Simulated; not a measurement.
Minus the highest occupied eigenvalue as an estimate of the ionisation energy, Th20+ to Th39+. The LB94 potential has the -1/r tail that LDA and GGA lack but no energy functional. Calculated with a radial shooting solver on a logarithmic mesh with Libxc functionals: Dirac Kohn-Sham, LB94 model potential, spin-unpolarised, spherical densities, finite nucleus; open shells fill j = l - 1/2 first; Fermi nuclear charge, rms radius 5.7848 fm.

\begin{tabular}{lrrrrrr}
species & configuration & HOMO & -e(HOMO) (eV) & <r> (bohr) & IE, NIST (eV) & kind \\ \hline
Th20+ & [Xe] 4f14 5d2 & 5d3/2 & 483.70 & 0.805 & 480 & theory \\
Th21+ & [Xe] 4f14 5d1 & 5d3/2 & 512.72 & 0.796 & 508 & theory \\
Th22+ & [Xe] 4f14 & 5p3/2 & 636.41 & 0.741 & 650 & theory \\
Th23+ & [Kr] 4d10 4f14 5s2 5p5 & 5p3/2 & 667.95 & 0.734 & 680 & theory \\
Th24+ & [Kr] 4d10 4f14 5s2 5p4 & 5p3/2 & 699.90 & 0.728 & 720 & theory \\
Th25+ & [Kr] 4d10 4f14 5s2 5p3 & 5p3/2 & 732.28 & 0.722 & 750 & theory \\
Th26+ & [Kr] 4d10 4f14 5s2 5p2 & 5p1/2 & 827.19 & 0.662 & 830 & theory \\
Th27+ & [Kr] 4d10 4f14 5s2 5p1 & 5p1/2 & 862.81 & 0.657 & 870 & theory \\
Th28+ & [Kr] 4d10 4f14 5s2 & 5s1/2 & 961.52 & 0.638 & 970 & theory \\
Th29+ & [Kr] 4d10 4f14 5s1 & 5s1/2 & 998.92 & 0.633 & 1010 & theory \\
Th30+ & [Kr] 4d10 4f14 & 4f7/2 & 1148.7 & 0.356 & 1090 & theory \\
Th31+ & [Kr] 4d10 4f13 & 4f7/2 & 1209.0 & 0.352 & 1160 & theory \\
Th32+ & [Kr] 4d10 4f12 & 4f7/2 & 1270.4 & 0.348 & 1240 & theory \\
Th33+ & [Kr] 4d10 4f11 & 4f7/2 & 1333.0 & 0.344 & 1310 & theory \\
Th34+ & [Kr] 4d10 4f10 & 4f7/2 & 1396.6 & 0.340 & 1380 & theory \\
Th35+ & [Kr] 4d10 4f9 & 4f7/2 & 1461.4 & 0.337 & 1460 & theory \\
Th36+ & [Kr] 4d10 4f8 & 4f7/2 & 1527.2 & 0.333 & 1530 & theory \\
Th37+ & [Kr] 4d10 4f7 & 4f7/2 & 1594.0 & 0.329 & 1600 & theory \\
Th38+ & [Kr] 4d10 4f6 & 4f5/2 & 1674.9 & 0.322 & 1680 & theory \\
Th39+ & [Kr] 4d10 4f5 & 4f5/2 & 1744.5 & 0.319 & 1760 & theory \\
\end{tabular}

Reference values: NIST Atomic Spectra Database (exp. = measured, semi-emp. = semi-empirical, theory = theoretical value adopted there). Spin polarisation and multiplet splitting are left out.

Beside tabulated values, note that spin-unpolarised runs miss the spin-polarisation part of the exchange energy of open shells.

Cost: 20 timed runs behind this took 0.12 to 0.17 s of wall time each (median 0.14 s), on one thread (processor not recorded).
